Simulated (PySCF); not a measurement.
Record of a relaxation.

Species: Rh(C5H4NH2)(CO)2, C7H6NO2Rh (singlet state).
Bonds: Rh1–C2, Rh1–C4, Rh1–C5, Rh1–C6, Rh1–C7, Rh1–C14, Rh1–C16, C2–N3, C2–C4, C2–C7, C4–C5, C5–C6, C6–C7, C14–O15, C16–O17. Hydrogens: H8, H9 on N3; H10 on C4; H11 on C5; H12 on C6; H13 on C7.

Method: PySCF, PBE0-D3(BJ)/def2-SVP geometry optimisation, gas phase, def2 core potentials past Kr; density fitting, grid level 1; the optimiser is geomeTRIC in internal coordinates, started from a GFN2-xTB structure with every atom displaced at random (about 0.03 Å). 11 of its 26 geometries are shown. The frame can shift and turn from step to step; on so coarse a grid that alone can change the energy by a few meV, and forces under 0.02 eV/Å are noise.

Step 0: E = -15925.1215 eV, largest atomic force 7.764 eV/Å
```
atom  x, y, z in Å  |  force x, y, z in eV/Å
Rh1     0.171   -0.488   -1.068   -2.554   2.666  -0.093
C2     -0.277    0.798    0.946    2.587   2.687   0.746
N3     -0.822    2.073    1.131    3.809   0.852  -0.011
C4     -0.964   -0.374    0.783   -7.500  -1.607   1.202
C5     -0.211   -1.531    0.804    1.466  -0.408   0.502
C6      1.113   -0.998    0.749    2.437  -1.956   1.088
C7      1.116    0.416    0.912   -4.378  -0.837  -0.494
H8     -0.064    2.793    1.460   -2.291  -1.845  -0.867
H9     -1.695    2.162    1.600   -0.751  -0.106   0.461
H10    -2.139   -0.411    1.002    2.460   0.112  -0.971
H11    -0.527   -2.551    0.980   -0.065  -0.153  -0.200
H12     2.035   -1.602    0.917   -0.645   0.366  -0.461
H13     1.855    1.084    1.072    3.020   2.042   0.308
C14     1.260   -0.876   -2.386    4.364  -2.399  -4.558
O15     2.009   -1.178   -3.267   -2.600   1.271   2.918
C16    -1.085    0.196   -2.354   -0.633  -0.408  -1.400
O17    -1.805    0.486   -3.220    1.275  -0.277   1.831
```

Step 2: E = -15926.4314 eV, largest atomic force 0.744 eV/Å
```
atom  x, y, z in Å  |  force x, y, z in eV/Å
Rh1     0.133   -0.459   -1.060   -0.198   0.515  -0.209
C2     -0.269    0.819    0.971    0.115  -0.196  -0.048
N3     -0.765    2.087    1.101   -0.514  -0.230   0.010
C4     -1.066   -0.392    0.814    0.282  -0.163   0.160
C5     -0.215   -1.537    0.852    0.262   0.589   0.371
C6      1.113   -1.006    0.811    0.189  -0.171   0.245
C7      1.081    0.438    0.924    0.019  -0.043   0.116
H8     -0.114    2.804    1.370    0.216   0.165   0.029
H9     -1.663    2.163    1.566    0.060   0.040  -0.095
H10    -2.140   -0.432    0.904   -0.496   0.074  -0.159
H11    -0.511   -2.580    0.959    0.015   0.088  -0.155
H12     2.014   -1.603    0.908    0.181  -0.086  -0.163
H13     1.925    1.132    1.030   -0.142  -0.358  -0.131
C14     1.311   -0.933   -2.412   -0.241  -0.030   0.497
O15     2.038   -1.195   -3.255    0.263  -0.101  -0.342
C16    -1.076    0.168   -2.317    0.273  -0.276   0.053
O17    -1.825    0.523   -3.105   -0.284   0.181  -0.180
```

Step 5: E = -15926.5027 eV, largest atomic force 0.118 eV/Å
```
atom  x, y, z in Å  |  force x, y, z in eV/Å
Rh1     0.129   -0.439   -1.032    0.082   0.032  -0.010
C2     -0.268    0.827    0.970   -0.055  -0.066  -0.081
N3     -0.789    2.091    1.042    0.047   0.032   0.033
C4     -1.066   -0.385    0.846   -0.026   0.049   0.070
C5     -0.200   -1.510    0.914   -0.042  -0.052   0.028
C6      1.127   -1.001    0.857   -0.012   0.029  -0.019
C7      1.085    0.441    0.944    0.005  -0.056   0.003
H8     -0.147    2.842    1.254   -0.014  -0.008  -0.015
H9     -1.703    2.190    1.460   -0.009  -0.003   0.002
H10    -2.157   -0.410    0.861    0.048  -0.007   0.003
H11    -0.499   -2.555    0.952    0.000  -0.008  -0.022
H12     2.037   -1.599    0.881   -0.003   0.013  -0.005
H13     1.950    1.097    0.994    0.008   0.068  -0.002
C14     1.323   -0.981   -2.340   -0.013  -0.016  -0.045
O15     2.062   -1.292   -3.162   -0.018  -0.015   0.065
C16    -1.070    0.156   -2.309   -0.045   0.064  -0.007
O17    -1.844    0.528   -3.071    0.048  -0.053   0.004
```

Step 8: E = -15926.5067 eV, largest atomic force 0.062 eV/Å
```
atom  x, y, z in Å  |  force x, y, z in eV/Å
Rh1     0.135   -0.442   -1.022   -0.039   0.046   0.015
C2     -0.282    0.846    0.953    0.009   0.010   0.024
N3     -0.800    2.112    1.012   -0.008  -0.008  -0.004
C4     -1.075   -0.369    0.861    0.003  -0.035  -0.017
C5     -0.207   -1.491    0.940    0.005   0.008  -0.022
C6      1.121   -0.976    0.874    0.016   0.008  -0.018
C7      1.074    0.465    0.939    0.009   0.008  -0.012
H8     -0.157    2.867    1.199   -0.001  -0.002  -0.002
H9     -1.715    2.220    1.428    0.001   0.001  -0.003
H10    -2.164   -0.399    0.869   -0.008   0.001   0.005
H11    -0.502   -2.537    0.971    0.002   0.002   0.018
H12     2.033   -1.571    0.899    0.001  -0.004   0.015
H13     1.931    1.135    0.976   -0.007  -0.011   0.005
C14     1.333   -1.042   -2.296   -0.002  -0.037   0.020
O15     2.088   -1.407   -3.079    0.003   0.005  -0.013
C16    -1.044    0.128   -2.332    0.025  -0.001  -0.007
O17    -1.797    0.461   -3.130   -0.010   0.009  -0.004
```

Step 10: E = -15926.5077 eV, largest atomic force 0.024 eV/Å
```
atom  x, y, z in Å  |  force x, y, z in eV/Å
Rh1     0.135   -0.441   -1.021   -0.006  -0.014  -0.014
C2     -0.286    0.848    0.950   -0.018  -0.014   0.006
N3     -0.809    2.112    1.006    0.002   0.005  -0.001
C4     -1.076   -0.370    0.863    0.022  -0.007   0.005
C5     -0.202   -1.487    0.943   -0.007  -0.004  -0.005
C6      1.124   -0.968    0.874    0.006   0.012   0.011
C7      1.072    0.472    0.935   -0.003   0.017   0.006
H8     -0.169    2.872    1.186   -0.002  -0.004  -0.001
H9     -1.723    2.219    1.422   -0.002  -0.004  -0.001
H10    -2.165   -0.406    0.877   -0.002   0.005  -0.003
H11    -0.492   -2.534    0.985    0.001  -0.001   0.002
H12     2.038   -1.561    0.908    0.002   0.006  -0.009
H13     1.925    1.147    0.973    0.009  -0.007  -0.001
C14     1.329   -1.063   -2.289   -0.004  -0.001   0.010
O15     2.082   -1.439   -3.068   -0.001  -0.003  -0.006
C16    -1.033    0.133   -2.339   -0.001   0.013  -0.010
O17    -1.779    0.466   -3.145    0.005   0.002   0.011
```

Step 12: E = -15926.5086 eV, largest atomic force 0.055 eV/Å
```
atom  x, y, z in Å  |  force x, y, z in eV/Å
Rh1     0.135   -0.438   -1.021    0.035  -0.040  -0.015
C2     -0.290    0.844    0.952   -0.006  -0.006  -0.018
N3     -0.824    2.103    1.008    0.005   0.002   0.007
C4     -1.071   -0.380    0.867   -0.006   0.016   0.016
C5     -0.189   -1.490    0.941    0.004   0.002   0.005
C6      1.134   -0.960    0.869   -0.009   0.005   0.018
C7      1.072    0.479    0.933   -0.007   0.000   0.009
H8     -0.190    2.869    1.182   -0.004  -0.002   0.002
H9     -1.740    2.204    1.421   -0.002  -0.001   0.001
H10    -2.160   -0.422    0.886    0.001  -0.005  -0.003
H11    -0.471   -2.539    0.989    0.003  -0.002  -0.010
H12     2.052   -1.546    0.901    0.002   0.003  -0.013
H13     1.921    1.157    0.971    0.001   0.008  -0.004
C14     1.322   -1.072   -2.289   -0.009   0.007  -0.014
O15     2.069   -1.455   -3.070   -0.001  -0.001   0.007
C16    -1.028    0.149   -2.339   -0.009   0.017   0.012
O17    -1.771    0.493   -3.143    0.003  -0.003  -0.001
```

Step 15: E = -15926.5114 eV, largest atomic force 0.039 eV/Å
```
atom  x, y, z in Å  |  force x, y, z in eV/Å
Rh1     0.142   -0.426   -1.027    0.013   0.035   0.007
C2     -0.312    0.823    0.963    0.010   0.018  -0.013
N3     -0.887    2.062    1.037   -0.004  -0.008   0.005
C4     -1.050   -0.426    0.880   -0.012  -0.002  -0.004
C5     -0.128   -1.503    0.927   -0.001   0.011   0.022
C6      1.175   -0.925    0.850    0.000  -0.002  -0.013
C7      1.063    0.509    0.930    0.012  -0.028  -0.008
H8     -0.281    2.849    1.213   -0.003   0.002   0.003
H9     -1.808    2.128    1.448   -0.001   0.001   0.001
H10    -2.136   -0.505    0.907    0.000  -0.011   0.001
H11    -0.372   -2.562    0.967    0.005  -0.001  -0.009
H12     2.115   -1.476    0.859   -0.001  -0.006   0.013
H13     1.889    1.216    0.964   -0.016   0.011   0.000
C14     1.309   -1.065   -2.310   -0.002  -0.013  -0.001
O15     2.044   -1.457   -3.099    0.004   0.009  -0.004
C16    -1.024    0.194   -2.328    0.001  -0.015   0.009
O17    -1.767    0.563   -3.120   -0.007  -0.001  -0.007
```

Step 18: E = -15926.5140 eV, largest atomic force 0.094 eV/Å
```
atom  x, y, z in Å  |  force x, y, z in eV/Å
Rh1     0.181   -0.392   -1.035   -0.064   0.068   0.012
C2     -0.382    0.775    0.973   -0.009  -0.040   0.036
N3     -1.071    1.950    1.085   -0.006   0.011  -0.020
C4     -0.996   -0.539    0.891    0.042  -0.014  -0.015
C5      0.028   -1.516    0.906   -0.004  -0.019  -0.016
C6      1.272   -0.812    0.827    0.008  -0.017  -0.026
C7      1.020    0.599    0.926   -0.013   0.032  -0.017
H8     -0.544    2.788    1.279   -0.003  -0.002  -0.005
H9     -1.997    1.919    1.487   -0.004  -0.007  -0.003
H10    -2.068   -0.732    0.924   -0.003   0.017   0.004
H11    -0.108   -2.595    0.916   -0.003   0.000   0.020
H12     2.259   -1.274    0.819    0.003   0.013   0.017
H13     1.763    1.392    0.961    0.022  -0.019   0.008
C14     1.331   -1.010   -2.343    0.033   0.009   0.030
O15     2.057   -1.388   -3.147   -0.006  -0.004  -0.010
C16    -1.009    0.231   -2.314    0.003  -0.025  -0.028
O17    -1.765    0.603   -3.093    0.004  -0.002   0.012
```

Step 20: E = -15926.5131 eV, largest atomic force 0.070 eV/Å
```
atom  x, y, z in Å  |  force x, y, z in eV/Å
Rh1     0.223   -0.356   -1.033   -0.027  -0.032  -0.008
C2     -0.454    0.730    0.971    0.004  -0.045   0.042
N3     -1.246    1.836    1.088   -0.010   0.015  -0.025
C4     -0.946   -0.634    0.892    0.015   0.012   0.001
C5      0.163   -1.510    0.901    0.015  -0.025  -0.061
C6      1.340   -0.697    0.830   -0.001  -0.017   0.018
C7      0.961    0.683    0.931   -0.040   0.058   0.003
H8     -0.801    2.720    1.288    0.000  -0.002  -0.005
H9     -2.173    1.719    1.468   -0.003  -0.003  -0.001
H10    -1.996   -0.924    0.920   -0.002   0.015   0.003
H11     0.127   -2.598    0.897   -0.007  -0.001   0.031
H12     2.364   -1.070    0.834    0.003   0.018  -0.014
H13     1.627    1.542    0.976    0.033  -0.017   0.005
C14     1.391   -0.943   -2.340    0.018   0.035   0.006
O15     2.121   -1.300   -3.150   -0.001  -0.016   0.010
C16    -0.982    0.227   -2.316   -0.011   0.004  -0.012
O17    -1.748    0.575   -3.096    0.015   0.000   0.007
```

Step 22: E = -15926.5136 eV, largest atomic force 0.059 eV/Å
```
atom  x, y, z in Å  |  force x, y, z in eV/Å
Rh1     0.240   -0.347   -1.028    0.016  -0.056  -0.011
C2     -0.484    0.716    0.966    0.010   0.017   0.007
N3     -1.311    1.800    1.063    0.000  -0.005  -0.005
C4     -0.935   -0.661    0.889   -0.016   0.012   0.000
C5      0.199   -1.506    0.905    0.015   0.010  -0.029
C6      1.352   -0.656    0.842   -0.009   0.000   0.036
C7      0.932    0.712    0.939   -0.011   0.000   0.009
H8     -0.896    2.699    1.256   -0.002   0.000   0.001
H9     -2.240    1.658    1.430    0.000   0.002   0.004
H10    -1.977   -0.977    0.912    0.003  -0.006  -0.001
H11     0.193   -2.593    0.913    0.000   0.001   0.008
H12     2.387   -0.995    0.857    0.001  -0.001  -0.019
H13     1.580    1.585    0.990   -0.003   0.003  -0.003
C14     1.433   -0.922   -2.317   -0.011   0.014  -0.014
O15     2.177   -1.280   -3.114    0.007  -0.003   0.012
C16    -0.959    0.215   -2.326   -0.005   0.008   0.010
O17    -1.719    0.553   -3.117    0.005   0.002  -0.005
```

Step 25: E = -15926.5141 eV, largest atomic force under 0.02 eV/Å
```
atom  x, y, z in Å  |  force x, y, z in eV/Å
Rh1     0.253   -0.348   -1.026   -0.011  -0.004   0.002
C2     -0.508    0.707    0.961   -0.003   0.002  -0.004
N3     -1.358    1.773    1.050   -0.001   0.001  -0.004
C4     -0.928   -0.680    0.885    0.002  -0.001  -0.004
C5      0.224   -1.499    0.907   -0.006  -0.001   0.011
C6      1.359   -0.625    0.854    0.005   0.010  -0.003
C7      0.909    0.734    0.944    0.013  -0.007   0.002
H8     -0.963    2.681    1.243    0.000   0.000   0.002
H9     -2.285    1.613    1.414    0.000   0.000   0.001
H10    -1.963   -1.020    0.903    0.000  -0.001  -0.001
H11     0.243   -2.586    0.923    0.002   0.000  -0.003
H12     2.401   -0.940    0.868   -0.001  -0.003   0.004
H13     1.537    1.621    0.995   -0.005   0.003  -0.001
C14     1.461   -0.915   -2.303    0.002  -0.006   0.003
O15     2.219   -1.272   -3.087   -0.001   0.004  -0.005
C16    -0.939    0.208   -2.335    0.006   0.002  -0.002
O17    -1.691    0.546   -3.133   -0.002   0.000   0.001
```

Question: Summarise the path.

Answer: The energy falls by 1.3926 eV from step 0 to step 25; nine tenths of that is first reached at step 2. It rises by more than 0.2 meV at step 19. The largest force goes from 7.764 to under 0.02 eV/Å. Among the bonds C4–H10 changes most, from 1.195 to 1.089 Å; the atoms move by 0.262 Å rms after alignment.

The cost below is that of the whole optimisation. Time: 12 min of wall time; peak memory 0.97 GiB. Hardware: one thread of an Arm Neoverse V1, shared host with 32 logical CPUs at a one-minute load of 12.
